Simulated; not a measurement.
Reactions of C2H4ClGa, SMILES `C=[CH][GaH][Cl]`.

Gas-phase electronic energies from the program, PBE0-D4/def2-TZVP geometries. CCSD(T)/CBS is the MP2 limit (def2-TZVPP, def2-QZVPP) plus CCSD(T) − MP2 in def2-TZVPP, frozen cores. This one scheme is used for every species, atoms too. Functionals use def2-TZVPP. No spin–orbit coupling; open shells (•) take unrestricted orbitals. Spin–orbit coupling would lower the free atoms: a little for C, Cl; clearly for Ga. For Br, Ga, Ge outer-core shells are correlated without core-valence functions, so the limit isn't a true one: a few kJ/mol of doubt a bond, and 10 to 20 or more in all where bonds break to atoms. Scalar relativity is left out up to krypton. Each species was taken in one conformer, which may not be the lowest.

```json
{"reaction": "`C=[CH][GaH][Cl]` + GeH₄ → `C=[CH][GaH][GeH3]` + HCl", "r2SCAN-D4 (kcal/mol)": "23.5", "CCSD/CBS(def2) (kcal/mol)": "22.6", "CCSD(T)/CBS(def2) (kcal/mol)": "22.2"}
{"reaction": "`C=[CH][GaH][Cl]` + `[GeH3][Al]1[CH]=[CH]1` → `C=[CH][GaH][GeH3]` + `[Cl][Al]1[CH]=[CH]1`", "r2SCAN-D4 (kcal/mol)": "-3.4", "CCSD/CBS(def2) (kcal/mol)": "-4.5", "CCSD(T)/CBS(def2) (kcal/mol)": "-4.4"}
{"reaction": "`C=[CH][GaH][Cl]` + `O=C=NBCl` → `O=C=[N][GaH][Cl]` + `C=CBCl`", "r2SCAN-D4 (kcal/mol)": "-0.5", "CCSD/CBS(def2) (kcal/mol)": "-1.3", "CCSD(T)/CBS(def2) (kcal/mol)": "-1.0"}
{"reaction": "`C=[CH][GaH][Cl]` → 2 C• + Cl• + Ga• + 4 H•", "r2SCAN-D4 (kcal/mol)": "677.4", "CCSD/CBS(def2) (kcal/mol)": "664.4", "CCSD(T)/CBS(def2) (kcal/mol)": "675.0"}
{"reaction": "`C=[CH][GaH][Cl]` + `[AlH2][SiH2]S` → `[SH][GaH][Cl]` + `C=C[SiH2][AlH2]`", "r2SCAN-D4 (kcal/mol)": "-9.0", "CCSD/CBS(def2) (kcal/mol)": "-7.5", "CCSD(T)/CBS(def2) (kcal/mol)": "-7.6"}
{"reaction": "`C=[CH][GaH][Cl]` + `N[Si](N)(Cl)Br` → `[Cl][GaH][Cl]` + `C=C[Si](N)(N)Br`", "r2SCAN-D4 (kcal/mol)": "-4.9", "CCSD/CBS(def2) (kcal/mol)": "-4.2", "CCSD(T)/CBS(def2) (kcal/mol)": "-4.1"}
{"reaction": "`C=[CH][GaH][Cl]` + `C#N` → `N#[C][GaH][Cl]` + `C=C`", "r2SCAN-D4 (kcal/mol)": "-8.8", "CCSD/CBS(def2) (kcal/mol)": "-8.5", "CCSD(T)/CBS(def2) (kcal/mol)": "-8.2"}
{"reaction": "`C=[CH][GaH][Cl]` + H₂ → `C=[CH][GaH2]` + HCl", "r2SCAN-D4 (kcal/mol)": "29.1", "CCSD/CBS(def2) (kcal/mol)": "27.4", "CCSD(T)/CBS(def2) (kcal/mol)": "28.1"}
{"reaction": "`C=[CH][GaH][Cl]` + `[ZnH2]` → `[Cl][GaH2]` + `C=[CH][ZnH]`", "r2SCAN-D4 (kcal/mol)": "3.6", "CCSD/CBS(def2) (kcal/mol)": "4.3", "CCSD(T)/CBS(def2) (kcal/mol)": "4.3"}
```

Largest T1 diagnostic: 0.016, for `[ZnH2]`.

Wall times of runs on species here (2 to 13 atoms): PBE0-D4/def2-TZVPP single point (23 runs), 0.05 to 6 s each on 2 to 4 threads, plus one NVIDIA H100 GPU for one of the runs; CCSD(T)/def2-QZVPP single point (9 runs), 0.15 to 33 s each on 2 to 4 threads, plus one NVIDIA H100 GPU for 4 of the runs; CCSD(T)/def2-TZVPP single point (21 runs), 0.1 s to 7.4 min each on 2 to 4 threads, plus one NVIDIA H100 GPU for 4 of the runs; PBE0-D4/def2-TZVP vibrational analysis (22 runs), 0.15 s to 4.6 min each on 2 to 4 threads. They ran on various AMD EPYC, Arm Neoverse and Intel Xeon processors (where recorded). Some hosts and some GPUs were shared, and the program was a development build.
